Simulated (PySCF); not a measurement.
# Po: excitation energy

Po [Xe] 4f14 5d10 6s2 6p4 (3P) → Po [Xe] 4f14 5d10 6s1 6p5 (3P), as a difference of total energies. Calculation: PySCF 2.14, in aug-cc-pVQZ-PP with one added diffuse shell each of s, p, d, f, g type with ECP60MDF (8s8p6d4f3g, 117 functions); a scalar-relativistic core potential. Correlated levels: valence: 5s2 5p6 5d10 frozen. The calculations carry no spin-orbit coupling.

```tsv
method	excitation energy (cm⁻¹)
UHF	96155
LDA	92201
PBE	91196
PBE0	92854
r2SCAN	92275
B2PLYP	90650
wB97M-V	92877
CAM-B3LYP	93929
MP2 (valence)	89872
SCS-MP2 (valence)	88938
```

Spin-orbit coupling is strong in these open shells (close to jj coupling). The scalar numbers leave it out and a first-order estimate fails, so it can dominate the gap to the real levels.

The upper state lies above the first ionisation limit, where it may autoionise and the basis confines it.
